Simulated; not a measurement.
Geometry (Å), basis cc-pVTZ-DK:
```xyz
9

C     -2.33941    -0.19896     0.00707
C     -1.04143     0.21916     0.06989
C      0.15192    -0.51386    -0.11470
C      1.41580     0.05657    -0.01813
N      2.48810     0.52296     0.06000
H     -3.15695     0.49041     0.17413
H     -2.59840    -1.23044    -0.21107
H     -0.88897     1.27546     0.29570
H      0.10634    -1.57358    -0.34355
```

Output of a run of the program:

```
WARN dft: RAYON_NUM_THREADS=4 ignored (pool sized by the plan → 4); use --threads N
Functional definition: HF
integrals: 0.88 GiB planned
1190 factors; integrals over basis functions are off by at most 1.1e-3 eV
mean field: 0.80 GiB planned
mean field evaluation 1: about -5666.4335 eV, gradient 3.3e1 eV
mean field evaluation 2: about -5666.7259 eV, gradient 3.3e1 eV
mean field evaluation 4: about -5669.8764 eV, gradient 5.6e0 eV
mean field evaluation 8: about -5669.9883 eV, gradient 4.4e-1 eV
mean field evaluation 16: about -5669.9903 eV, gradient 2.3e-6 eV
mean field -5669.99025742 eV, -208.3682987029 hartree, gradient 2.3e-6 eV, S^2 0.000000; 0 other end points of the search recorded, 0 dependent functions left out
5 core orbitals not correlated
reference -5669.99025742 eV, -208.3682987029 hartree; 13, 13 occupied and 188, 188 virtual orbitals, 1190 factors
second order -22.89671307 eV of doubles, -0.00000000 eV of singles
coupled cluster: 1.92 GiB planned
cycle   1  -22.58388190 eV  change    3.1e-1 eV  update   1.2e-1
cycle   2  -23.24057146 eV  change   -6.6e-1 eV  update   3.8e-2
cycle   3  -23.38837929 eV  change   -1.5e-1 eV  update   1.9e-2
cycle   4  -23.37934626 eV  change    9.0e-3 eV  update   5.4e-3
cycle   5  -23.37791000 eV  change    1.4e-3 eV  update   2.7e-3
cycle   6  -23.37899710 eV  change   -1.1e-3 eV  update   8.1e-4
cycle   7  -23.37860983 eV  change    3.9e-4 eV  update   4.0e-4
cycle   8  -23.37841824 eV  change    1.9e-4 eV  update   1.4e-4
cycle   9  -23.37843763 eV  change   -1.9e-5 eV  update   7.9e-5
cycle  10  -23.37842203 eV  change    1.6e-5 eV  update   3.2e-5
perturbative correction -1.22357928 eV, -0.0449657093 hartree
Total energy: -5694.59225874 eV, -209.2724055754 hartree
Relativity: scalar
```

Question: Write an input that produces this run.

Answer: This is not unique; one that fits is 
Input:
```yaml
crystal:
  periodic: [false, false, false]
  atoms:
    - {symbol: C, position_ang: [-2.33940638, -0.19896467, 0.00707298]}
    - {symbol: C, position_ang: [-1.04142932, 0.21915911, 0.06988788]}
    - {symbol: C, position_ang: [0.15191927, -0.51386040, -0.11470472]}
    - {symbol: C, position_ang: [1.41580073, 0.05657221, -0.01812593]}
    - {symbol: N, position_ang: [2.48809721, 0.52295882, 0.06000096]}
    - {symbol: H, position_ang: [-3.15695068, 0.49041244, 0.17413273]}
    - {symbol: H, position_ang: [-2.59840437, -1.23043960, -0.21106744]}
    - {symbol: H, position_ang: [-0.88897031, 1.27545564, 0.29569869]}
    - {symbol: H, position_ang: [0.10633907, -1.57357774, -0.34355194]}
basis:
  gaussian:
    orbitals: cc-pVTZ-DK
total_charge: -1
magnetization: {spin_polarized: false}
correlation: {method: ccsd_t, electrons: outside_noble_gas}
```
